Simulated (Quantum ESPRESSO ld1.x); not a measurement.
ld1.x (Quantum ESPRESSO 7.5) input

```
 &input
    atom='Cf',
    iswitch=1,
    rel=2,
    dft='PBE',
    config='[Ar] 3d2',
    rel_dist='average',
    lsmall=.true.,
    prefix='ld1',
    max_out_wfc=37,
    file_charge='ld1.rho',
 /
```

Command: `OMP_NUM_THREADS=1 ld1.x < ld1.in > ld1.out`

Output (excerpt):

```
     Program LD1 v.7.5 starts

     --------------------------- All-electron run ----------------------------

     dirac relativistic calculation

     atomic number is 98.00
     dft =PBE   lsd =0 sic =0 latt =0  beta=0.20 tr2=1.0E-14
     Exchange-correlation= PBE
                           (   1   4   3   4   0   0   0)
     mesh =2149 r(mesh) =  99.38811 a.u. xmin = -8.00 dx = 0.00800
     1 Ry =  13.60569312 eV, c = 137.03599908

     n l j   nl                  e(Ry)          e(Ha)          e(eV)
     Spin orbit split results
     1 0 0.5 1S 1( 2.00)    -10457.3157     -5228.6578   -142279.0281
     2 0 0.5 2S 1( 2.00)     -2393.4677     -1196.7339    -32564.7871
     2 1 0.5 2P 1( 2.00)     -2332.4816     -1166.2408    -31735.0288
     2 1 1.5 2P 1( 4.00)     -1939.8837      -969.9419    -26393.4625
     3 0 0.5 3S 1( 2.00)      -925.5506      -462.7753    -12592.7571
     3 1 0.5 3P 1( 2.00)      -901.9181      -450.9591    -12271.2215
     3 1 1.5 3P 1( 4.00)      -798.4861      -399.2431    -10863.9569
     3 2 1.5 3D 1( 0.80)      -768.5304      -384.2652    -10456.3891
     3 2 2.5 3D 1( 1.20)      -747.1795      -373.5897    -10165.8947
     Averaged results
     1 0     1S 1( 2.00)    -10457.3157     -5228.6578   -142279.0281
     2 0     2S 1( 2.00)     -2393.4677     -1196.7339    -32564.7871
     2 1     2P 1( 6.00)     -2070.7497     -1035.3748    -28173.9846
     3 0     3S 1( 2.00)      -925.5506      -462.7753    -12592.7571
     3 1     3P 1( 6.00)      -832.9635      -416.4817    -11333.0451
     3 2     3D 1( 2.00)      -755.7199      -377.8599    -10282.0925

     final scf error:  8.9E-15 reached in  31 iterations

     Etot =  -51330.397173 Ry,  -25665.198587 Ha, -698385.631820 eV

     Ekin =   68968.145546 Ry,   34484.072773 Ha,  938359.423561 eV
     Encl = -124741.816866 Ry,  -62370.908433 Ha,-1697198.879886 eV
     Eh   =    5012.216340 Ry,    2506.108170 Ha,   68194.677393 eV
     Exc  =    -568.942193 Ry,    -284.471097 Ha,   -7740.852888 eV

     normalization and overlap integrals

     s(1S/1S) =  1.000000  <r> =   0.0124  <r2> =    0.0002  r(max) =   0.0072
     s(2S/2S) =  1.000000  <r> =   0.0507  <r2> =    0.0031  r(max) =   0.0434
     s(2P/2P) =  1.000000  <r> =   0.0407  <r2> =    0.0021  r(max) =   0.0313
     s(2P/2P) =  1.000000  <r> =   0.0516  <r2> =    0.0032  r(max) =   0.0404
     s(3S/3S) =  1.000000  <r> =   0.1273  <r2> =    0.0187  r(max) =   0.1209
     s(3P/3P) =  1.000000  <r> =   0.1184  <r2> =    0.0165  r(max) =   0.1116
     s(3P/3P) =  1.000000  <r> =   0.1354  <r2> =    0.0213  r(max) =   0.1278
     s(3D/3D) =  1.000000  <r> =   0.1151  <r2> =    0.0154  r(max) =   0.0974
     s(3D/3D) =  1.000000  <r> =   0.1200  <r2> =    0.0166  r(max) =   0.1014

     ------------------------ End of All-electron run ------------------------
```

Run on one thread of a shared host, so times are rough (Intel(R) Xeon(R) Processor @ 2.60GHz): 0.47 s of CPU time, 1.5 s wall, 31 iterations on 2149 mesh points.
